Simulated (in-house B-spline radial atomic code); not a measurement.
A calculation on Bh3+: its settings, and results tabulated from the run. Computed with a radial B-spline atomic code at the basis-set limit: scalar-relativistic (X2C) LC-wPBE, spin-polarised, spherical fractional occupations, Fermi nucleus of rms radius 5.97332 fm.

Command:
```bash
python run_scf.py task.json out
```
Settings (nuclear radius in fm, mass in u):
```
Z                107
configuration    [Rn] 5f14 6d4
hamiltonian      x2c
method           lc_wpbe
spin_polarised   True
nucleus          fermi
rms_radius       5.97332
atomic_mass      270.13337
speed_of_light   137.035999084
```

Output (hartree, bohr):
```
 radial grid: 77 intervals, B-splines of order 8, outer radius 51.8919 bohr

 iter        energy (Eh)    residual
    1      -41556.107636    2.63e+00
    2      -41561.660549    3.05e-01
    3      -41562.104013    1.08e-01
    4      -41562.148435    4.39e-02
    5      -41562.153284    1.02e-02
    6      -41562.153920    1.55e-03
    7      -41562.153933    7.69e-05
    8      -41562.153933    5.07e-05
    9      -41562.153933    5.21e-06
   10      -41562.153933    1.68e-07

 total energy                    -41562.15393
 kinetic                           56623.4181
 electron-nucleus                -112565.1531
 Hartree                           15032.9951
 exact exchange                      -22.8296
 exchange-correlation               -630.5844

 orbital      occ     eigenvalue          <r>       <r^2>       <1/r>       r_max
 1s up      1.000     -6207.7176   0.00965361 0.000139991     204.226    0.004791
 1s down    1.000     -6207.7181   0.00965361 0.000139991     204.226    0.004791
 2s up      1.000     -1235.7255    0.0436124  0.00233475     50.4462      0.0372
 2s down    1.000     -1235.7212    0.0436123  0.00233475     50.4464      0.0372
 2p up      3.000      -972.0356    0.0429753  0.00229159     30.6941     0.03272
 2p down    3.000      -972.0318    0.0429752  0.00229158     30.6942     0.03272
 3s up      1.000      -327.6714     0.115627   0.0154898     17.1226      0.1078
 3s down    1.000      -327.6704     0.115627   0.0154898     17.1225      0.1078
 3p up      3.000      -256.5445     0.122947   0.0176858     12.0078      0.1137
 3p down    3.000      -256.5435     0.122947   0.0176857     12.0078      0.1137
 3d up      5.000      -203.3823     0.114456   0.0153095      10.465     0.09448
 3d down    5.000      -203.3797     0.114456   0.0153096      10.465     0.09448
 4s up      1.000       -91.8448     0.248682   0.0700453     7.09202      0.2393
 4s down    1.000       -91.8418     0.248684   0.0700458     7.09187      0.2393
 4p up      3.000       -68.6314     0.273452   0.0851154     5.36972      0.2618
 4p down    3.000       -68.6288     0.273451   0.0851138     5.36967      0.2618
 4d up      5.000       -48.6755     0.284667   0.0932105     4.68602      0.2662
 4d down    5.000       -48.6723     0.284662   0.0932069     4.68603      0.2662
 5s up      1.000       -23.4511     0.497572    0.277113     3.17634      0.4806
 5s down    1.000       -23.4434     0.497612    0.277163     3.17615      0.4806
 5p up      3.000       -15.7987     0.566318     0.36022     2.48986      0.5407
 5p down    3.000       -15.7925     0.566392    0.360294     2.48933      0.5407
 4f up      7.000       -30.3206     0.272321   0.0856987     4.30925      0.2254
 4f down    7.000       -30.3176     0.272311    0.085692     4.30935      0.2254
 5d up      5.000        -8.7879     0.650441    0.480053     2.06788      0.6016
 5d down    5.000        -8.7826     0.650273    0.479656     2.06785      0.6018
 6s up      1.000        -4.8361      1.06175     1.25862     1.32598       0.981
 6s down    1.000        -4.7961      1.05399     1.23951     1.33804      0.9776
 6p up      3.000        -2.9178      1.32155     1.95886    0.992327       1.185
 6p down    3.000        -2.8180      1.30167     1.89927     1.01076       1.174
 5f up      7.000        -2.5783     0.833731    0.821397     1.57091      0.6872
 5f down    7.000        -2.5589     0.825226    0.801338     1.58246      0.6866
 6d up      4.000        -1.2633      1.88878     4.05533    0.670805       1.602
```


Caution: exact exchange at fractional occupations of open shells leaves self-interaction of up to several eV.

One-electron X2C: radii and densities carry no picture-change correction, so inner-shell <1/r> comes out high (for 1s by about 2 % at Z = 33, 5 % at 54, 10 % at 75, 30 % at 118) and <r> low.

Run time: the run behind this took 2.7 s on one thread (processor not recorded).
